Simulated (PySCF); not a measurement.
Predicted microwave data (PBE0-D3(BJ)/def2-SVP geometry optimisation, gas phase (PySCF 2.14.0)) for one isomer of CH9NOSi2:

* Rotational constants: A = 4026, B = 1933, C = 1717 MHz
* Dipole components: |μa| = 1.03 D, |μb| = 0.70 D, |μc| = 0.79 D
* Inertial defect: -92.61 u·Å²
* κ: -0.81

Problem. Which candidate fits, each taken in the one conformer that was computed?
A. `[CH3:1][NH:2][SiH2:3][O:4][SiH3:5]` with C1–N2–Si3–O4 -80°, N2–Si3–O4–Si5 47°
B. `[CH3:1][O:2][Si@H:3]([NH2:4])[SiH3:5]` with C1–O2–Si3–N4 -61°, O2–Si3–N4–H 89° and -67°
C. `[CH3:1][Si@H:2]([OH:3])[SiH2:4][NH2:5]` with C1–Si2–O3–H 59°, C1–Si2–Si4–N5 77°, Si2–Si4–N5–H 179° and 42°
D. `[CH3:1][Si@H:2]([NH2:3])[O:4][SiH3:5]` with C1–Si2–N3–H -42° and 163°, C1–Si2–O4–Si5 123°
E. `[CH3:1][N:2]([SiH3:3])[SiH2:4][OH:5]` with C1–N2–Si4–O5 -93°, N2–Si4–O5–H 67°

Solution. C. It is C[Si@H](O)[SiH2]N, an asymmetric top, point group C1. The candidates at the same level (rigid rotor, commonest isotopes):

```csv
SMILES,A (MHz),B (MHz),C (MHz),μa (D),μb (D),μc (D),Δ (u·Å²),point group,rotor
CN([SiH3])[SiH2]O,4459,1946,1592,0.27,1.92,0.91,-55.66,C1,asymmetric top
C[Si@H](O)[SiH2]N,4026,1933,1717,1.03,0.70,0.79,-92.61,C1,asymmetric top
CO[Si@H](N)[SiH3],4424,1834,1415,1.72,1.71,0.38,-32.59,C1,asymmetric top
C[Si@H](N)O[SiH3],5109,1801,1515,0.56,1.22,1.03,-45.87,C1,asymmetric top
CN[SiH2]O[SiH3],4885,1728,1372,1.05,1.20,0.50,-27.57,C1,asymmetric top
```

`CO[Si@H](N)[SiH3]` has C 18 % too low; `CN[SiH2]O[SiH3]` has A 21 % too high; `C[Si@H](N)O[SiH3]` has A 27 % too high; `CN([SiH3])[SiH2]O` has A 11 % too high. No structure here is proved a minimum.

Timing: 5 timed runs behind this (PBE0-D3(BJ)/def2-SVP geometry optimisation; inputs of 14 atoms) needed 55 s to 2.3 min of wall time each (median 2.1 min), on one thread of Arm Neoverse V1. The hosts were shared with other jobs.
